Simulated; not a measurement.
Results of a calculation; reference values are marked as such.
The thorium anion Th- inside a hard spherical wall (all orbitals vanish at R), configuration held at [Rn] 6d3 7s2 and not refilled when levels cross. Code: a radial shooting solver on a logarithmic mesh with Libxc functionals. Model: scalar-relativistic Kohn-Sham, r2SCAN, spin-unpolarised, spherical densities, finite nucleus; meta-GGA in the generalised Kohn-Sham scheme; Fermi nuclear charge, rms radius 5.7848 fm. Eigenvalues in eV, with the zero of energy where the potential of the charges vanishes at infinity; a dash marks a level that is unbound or too diffuse for the functional's potential to be trusted. A positive occupied level is held by the wall or, in an anion where self-interaction has pushed it up, behind a barrier. The pressure on the wall is -dE/dV.

| R (bohr) | E (hartree) | kinetic (hartree) | e(6s) | e(6p) | e(7s) | e(6d) | e(7p, empty) | e(7d, empty) | pressure (GPa) |
|---|---|---|---|---|---|---|---|---|---|
| 12 | -26436.6175 | 30783.510 | -41.154 | -18.410 | 0.113 | 2.064 | 2.728 | 5.501 | 0.0424 |
| 10 | -26436.6068 | 30783.566 | -40.616 | -17.887 | 0.485 | 2.501 | 3.403 | 7.464 | 0.232 |
| 8 | -26436.5619 | 30783.777 | -39.254 | -16.579 | 1.537 | 3.610 | 5.155 | 11.474 | 1.62 |
| 5 | -26435.9229 | 30786.231 | -32.099 | -10.014 | 10.226 | 10.377 | 18.619 | 34.542 | 63.0 |
| 4 | -26434.6005 | 30791.332 | -25.119 | -3.532 | 23.787 | 18.787 | 37.767 | 61.637 | 352 |
| 3 | -26428.8509 | 30812.441 | -8.264 | 14.705 | 69.654 | 44.494 | 95.662 | 134.65 | 3100 |
| 2.5 | -26419.0058 | 30845.738 | 11.949 | 39.422 | 132.71 | 79.436 | 170.00 | 222.20 | 11600 |
| 1.5 | -26288.8356 | 31233.423 | 232.94 | 308.32 | 692.64 | 406.47 | 785.92 | 885.64 | 403000 |

Cost: 8 timed runs behind this took 0.13 to 0.17 s of wall time each (median 0.14 s), on one thread (processor not recorded).
